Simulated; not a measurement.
Reactions of H₈O₂Si₃, SMILES `O[SiH2][SiH](O)[SiH3]`.

Program: an electronic-structure code. Geometries: PBE0-D4/def2-TZVP. ΔE: electronic, gas phase. CCSD(T)/CBS adds triple-zeta CCSD(T) − MP2 to the extrapolated MP2 energy (def2 sets, frozen cores). This one scheme is used for every species. Double bonds are as drawn, so ΔE can hold a change between cis and trans. DFT in def2-TZVPP. No spin–orbit coupling; open shells (•) take unrestricted orbitals. def2 core potentials past Kr. For As, Se, Sn outer-core shells are correlated without core-valence functions, which leaves a few kJ/mol of doubt a bond. Scalar relativity is left out up to krypton. One conformer a species, not always the lowest.

| reaction | MP2/CBS(def2) (eV) | ωB97M-V (eV) | CCSD/CBS(def2) (eV) |
| --- | --- | --- | --- |
| `O[SiH2][SiH](O)[SiH3]` + `CB/C=C/Cl` → `CB[SiH](O)[SiH3]` + `O[SiH2]/C=C/Cl` | 0.35 | 0.33 | 0.33 |
| `O[SiH2][SiH](O)[SiH3]` + `N=CF` → `O[SiH2]/N=C/F` + `O[SiH2][SiH3]` | -0.83 | -0.77 | -0.76 |
| `O[SiH2][SiH](O)[SiH3]` + H₂O → `O[SiH3]` + `O[SiH](O)[SiH3]` | -1.23 | -1.23 | -1.20 |
| `O[SiH2][SiH](O)[SiH3]` + `[CH3][SnH2][SiH3]` → `O[SiH2][SnH2][SiH3]` + `C[SiH](O)[SiH3]` | -0.55 | -0.55 | -0.52 |
| `O[SiH2][SiH](O)[SiH3]` → `[SiH3]O[SiH2]O[SiH3]` | -2.71 | -2.59 | -2.65 |
| `O[SiH2][SiH](O)[SiH3]` → `O[SiH2][SiH2]O` + `[SiH2]` | 2.60 | 2.37 | 2.39 |
| `O[SiH2][SiH](O)[SiH3]` → `O[SiH2]`• + `O[SiH][SiH3]`• | 3.37 | 3.33 | 3.29 |
| `O[SiH2][SiH](O)[SiH3]` + `N=C(N)[SeH]` → `N=C(N)[Se][SiH3]` + `O[SiH2][SiH2]O` | -0.76 | -0.66 | -0.65 |
| `O[SiH2][SiH](O)[SiH3]` + `CO[AsH2]` → `CO[AsH][SiH3]` + `O[SiH2][SiH2]O` | -0.22 | -0.16 | -0.17 |
| `O[SiH2][SiH](O)[SiH3]` + `P[SeH]` → `O[SiH]([SiH3])P` + `O[SiH2][SeH]` | -1.01 | -0.92 | -0.92 |

Q: Give the CCSD(T)/CBS values in the same order. (An estimate is asked.)

A: The calculation gave: 0.34, -0.73, -1.17, -0.51, -2.57, 2.45, 3.35, -0.65, -0.16, -0.93 eV.

Largest T1 diagnostic: 0.016, for `O[SiH][SiH3]`•.

Wall times of runs on species here (3 to 14 atoms): PBE0-D4/def2-TZVPP single point (25 runs), 0.2 to 14 s each on 2 to 4 threads; wB97M-V/def2-TZVPP single point (25 runs), 0.55 to 39 s each on 2 to 4 threads; PBE0-D4/def2-TZVP relaxation (25 runs), 0.8 s to 3.5 min each on 2 to 4 threads, plus one NVIDIA H100 GPU for one of the runs; PBE0-D4/def2-TZVP vibrational analysis (18 runs), 0.8 s to 13 min each on 2 to 4 threads, plus one NVIDIA H100 GPU for one of the runs. They ran on various AMD EPYC, Arm Neoverse and Intel Xeon processors (where recorded). Some hosts and some GPUs were shared, and the program was a development build.
